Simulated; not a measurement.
Relaxed structures of C2H4OSi, singlet (PBE0-D4/def2-TZVP; forces vanish, vibrations not checked; lower isomers may exist, and structures with a doubtful reference or unclear bonds are left out; Å). Program: an electronic-structure code. Basis: def2-TZVPP. Cores are frozen in the correlated methods.

Rank them by CCSD(T) energy, lowest first, and give each one's height above the lowest. Links in brackets join atoms within 1.22 times the sum of their covalent radii (1.1 for two metals). (To be estimated.)
A.
a complex of SiH₂O ([O][SiH2]) + C₂H₂ (C#C)
```
8
angstrom
C -0.4305 1.3770 -0.9575
C -1.2028 0.9896 -0.1201
Si 0.7741 -0.4549 0.5282
O -0.1064 -1.0308 1.6317
H 0.2437 1.7294 -1.7050
H 1.7969 0.6010 0.7546
H 1.0265 -1.1388 -0.7683
H -1.8835 0.6414 0.6257
```
B.
C₂H₄OSi (C#C[SiH2]O)
```
8
angstrom
C -0.9633 1.2823 -1.4497
C -0.3362 0.7019 -0.5978
Si 0.6235 -0.1909 0.6767
O -0.1275 -1.5792 1.1275
H -1.5179 1.7994 -2.1993
H 0.7227 0.6357 1.8973
H 1.9695 -0.4490 0.1055
H -0.3708 -2.2002 0.4398
```
C.
C₂H₄OSi (OC1=C[SiH2]1)
```
8
angstrom
C -0.4168 -0.8764 0.0926
C -0.2942 0.3505 -0.4191
Si 1.0023 0.0116 0.7844
O -0.9061 1.1407 -1.3003
H -1.6647 0.6732 -1.6738
H 0.9823 0.5985 2.1485
H 2.3989 -0.2831 0.3741
H -1.0774 -1.7277 -0.0119
```
D.
C₂H₄OSi (C=C1O[SiH2]1)
```
8
angstrom
C -0.8348 1.0375 -1.4311
C -0.2221 0.4204 -0.4410
Si 0.9076 -0.1590 0.8007
O -0.6675 -0.6162 0.3921
H -1.8453 0.7695 -1.7196
H 1.0794 0.5217 2.1004
H 1.9738 -1.1396 0.5114
H -0.3280 1.8258 -1.9699
```

By the calculation: B (0.000 eV), D (1.210 eV), C (1.915 eV), A (2.124 eV). Heights count from the lowest.

T1 diagnostic: at most 0.018.

For scale, one of the runs: CCSD(T)/def2-TZVPP, 191 basis functions, launched by `dft run in.yaml --threads 2 --pin off --events-out ev --progress --plain --max-ram 4352MiB`. Hardware: 2 CPU threads of an Arm Neoverse V1, shared host. Wall time 60 s; peak host memory 2.1 GiB.
